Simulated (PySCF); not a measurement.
C₄H₇N₂Si (doublet state).
Z-matrix (Å and degrees, PBE0-D3(BJ)/def2-SVP geometry), rows numbered from 1:
```
Si
C   1  1.9106
C   2  1.4690  1  111.11
C   3  1.4745  2  127.91  1   -92.08
N   4  1.3083  3  109.16  2   177.67
C   5  1.3747  4  103.04  3    -0.33
N   3  1.3304  2  124.17  1    84.74
H   1  1.4942  2  108.62  3   178.83
H   1  1.4894  2  109.59  3   -60.82
H   1  1.4933  2  109.42  3    59.56
H   2  1.1015  1  106.51  3   119.97
H   2  1.1013  1  107.66  3  -122.68
H   4  1.0935  3  127.45  2    -2.68
H   6  1.0930  5  121.39  4   179.99
```

The hyperfine couplings belong to this conformer and change with its torsions.

As a line formula: `[SiH3]CC1=CN=C[N]1` [radical].

Method used: UKS B3LYP, IGLO-III on C N Si, pcH-1 on H, non-relativistic, mean-field spin-orbit, GIAO (PySCF). Isolated species at its PBE0-D3(BJ)/def2-SVP geometry (one conformer only). Stability of the SCF solution: not tested.

Q: The isotropic 13C couplings are +46.0, +26.5, +16.7, -11.2 MHz. Assign them to C2; C3; C4; C6.

A: 
```json
{"site": "C2", "a_iso (MHz)": "-11.2", "ρ(0) (bohr⁻³)": "-0.0100", "position": "1 bond from C3", "distance from C6 (Å)": "3.53", "spin population": "-0.01", "largest |T| (MHz)": "5.8"}
{"site": "C3", "a_iso (MHz)": "+26.5", "ρ(0) (bohr⁻³)": "+0.0236", "position": "a main spin site", "distance from C6 (Å)": "2.10", "spin population": "+0.40", "largest |T| (MHz)": "64.3"}
{"site": "C4", "a_iso (MHz)": "+16.7", "ρ(0) (bohr⁻³)": "+0.0149", "position": "a main spin site", "distance from C6 (Å)": "2.10", "spin population": "+0.32", "largest |T| (MHz)": "52.9"}
{"site": "C6", "a_iso (MHz)": "+46.0", "ρ(0) (bohr⁻³)": "+0.0411", "position": "largest spin population", "distance from C6 (Å)": "0.00", "spin population": "+0.49", "largest |T| (MHz)": "77.5"}
```

Q: The isotropic 14N couplings are -5.6, -2.5 MHz. Assign them to N5; N7.

A: 
```tsv
site	a_iso (MHz)	ρ(0) (bohr⁻³)	position	distance from C6 (Å)	spin population	largest |T| (MHz)
N5	-2.5	-0.0078	1 bond from C4	1.37	-0.06	0.9
N7	-5.6	-0.0174	1 bond from C3	1.35	-0.14	7.8
```

Q: Match the computed a_iso(1H) values -36.7, -26.2, +25.2, +5.3 MHz (means over equivalent nuclei) with the sites H8/H9/H10; H11/H12; H13; H14.

A: 
```
     site  a_iso (MHz)  ρ(0) (bohr⁻³)         position  distance from C6 (Å)  bound to  spin population there  largest |T| (MHz)
H8/H9/H10         +5.3        +0.0012  3 bonds from C3                  5.04       Si1                  +0.03                2.4
  H11/H12        +25.2        +0.0056  2 bonds from C3                  4.06        C2                  -0.01                4.9
      H13        -26.2        -0.0059   1 bond from C4                  3.16        C4                  +0.32               16.5
      H14        -36.7        -0.0082   1 bond from C6                  1.09        C6                  +0.49               21.1
```

ρ(0) is the spin density at the nucleus and T the dipolar tensor; a_iso includes a spin–orbit part; entries for several nuclei are means. The Mulliken spin populations are largest on C6 (+0.49), C3 (+0.40), C4 (+0.32) and N7 (-0.14). Three atoms exceed +0.15. The positive populations add up to 1.27 and the negative ones to -0.27, together 2S = 1. Main spin sites, with 60 % or more of the largest population: C3, C4, C6; positions count bonds from the nearest.

Means are taken over nuclei equivalent by connectivity, which assumes that they swap fast. The three 1H nuclei of mean +5.3 MHz run from -1.8 to 17.2 MHz in the frozen geometry. The 1H value of +25.2 MHz is a mean of couplings from 21.4 to 28.9 MHz in this one geometry, not an average over conformers.

Timing: the PySCF run behind this (14 atoms in its input) took 3 min on one thread (processor not recorded).
